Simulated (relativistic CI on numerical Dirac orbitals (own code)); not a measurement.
What each ingredient does to the levels of Mt³⁶⁺

Base calculation: Dirac-Coulomb-Breit CI, separate exchange-only KLI orbitals for each configuration, a model potential for QED, unscaled Slater integrals.

Configuration list (outside the closed core [Kr] 4d10 4f14): 5s2 5p6 5d5, 5s2 5p6 5d4 5f, 5s2 5p5 5d6, 5s2 5p6 5d3 5f 6s, 5s2 5p6 5d4 6p, 5s2 5p6 5d3 6s 6p, 5s2 5p6 5d3 6s2, 5s2 5p6 5d2 5f 6s2, 5s2 5p6 5d2 6s2 6p, 5p6 5d7, 5p5 5d8. Double excitations out of closed p, d and f shells are left out; levels of such configurations are missing from the list, as are those of other unlisted configurations, and high levels can miss mixing partners.

Variants: (1) only the first configuration. Shifts of the energy above 5s2 5p6 5d5 2D_5/2, in cm⁻¹, for the lowest level and the first level of each name with at least 55 % of one term (blank where a level changes its place among those of its configuration and J or its character, or is not in the variant):

| Level | Base | Δ(1) |
| --- | --- | --- |
| 5s2 5p6 5d5 2D_5/2 | 0 | 0 |
| 5s2 5p6 5d5 2D_3/2 | 347921 | +266 |
| 5s2 5p6 5d5 4G_9/2 | 519319 | -265 |
| 5s2 5p6 5d5 4D_1/2 | 528863 | -260 |
| 5s2 5p6 5d5 2I_13/2 | 531894 | -269 |
| 5s2 5p6 5d5 2G_7/2 | 559907 | -268 |
| 5s2 5p6 5d5 4F_5/2 | 561833 | +54 |
| 5s2 5p6 5d5 2P_3/2 | 641870 | +105 |
| 5s2 5p5 5d6 4H°_13/2 | 1751361 |  |

At this charge energies of transitions that change n are usually good to better than 1 %, and those within a shell (Δn = 0) to a few per cent. Terms inside the open d or f shell come out 10 to 20 % too wide with unscaled integrals.

Ionisation energy from the two ground configurations alone: base 1234.09 eV. The NIST ASD value (theoretical) is 1234 eV.

LS names give the leading component of a level, which can be under half, so a name can repeat, a term be missing and a line seem to break the LS rules.

Cost: of two timed runs behind this, the shorter took 0.08 s of wall time and the longer 0.98 s, on one thread of Intel Xeon 6975P-C (Granite Rapids). The hosts were shared with other jobs, which can slow a run.
